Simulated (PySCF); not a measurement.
GaH5O3, neutral, multiplicity 1. Atoms are numbered in the order given.

```xyz
9

Ga     0.3134     0.3583     0.0000
H      1.7570     0.9435     0.0000
O     -0.7182     0.2541     1.4907
H     -0.4372     0.7704     2.2513
O     -0.7182     0.2541    -1.4907
H     -0.4372     0.7704    -2.2513
O      0.2075    -1.7587     0.0000
H     -0.3829    -1.7947    -0.7754
H     -0.3829    -1.7947     0.7754
```
Charge 0, spin multiplicity 1.

Coordinates come from a ωB97X-D3(BJ)/def2-SVP optimisation. The values are those of a single conformer.

Method: PySCF with IEF-PCM-PBE0/def2-SVP.

The values are the electrostatic part of the solvation free energy, E(continuum) − E(gas) at the gas-phase geometry, in a cavity of scaled van der Waals radii (PySCF's table); cavitation and dispersion terms are not included. A continuum can't describe solvent molecules that bind to the metal. In vacuum the orbital gap is 8.59 eV. The dipole moment in vacuum is 0.90 D.

Computed values in water (ε = 78.36), 1-octanol (ε = 9.86), dimethylsulfoxide (ε = 46.83):
| solvent | ε | ΔG(elec) (kcal/mol) | dipole (D) | gap (eV) |
|---|---|---|---|---|
| water | 78.36 | -10.4 | 1.09 | 8.79 |
| 1-octanol | 9.86 | -8.9 | 1.06 | 8.76 |
| dimethylsulfoxide | 46.83 | -10.2 | 1.09 | 8.78 |
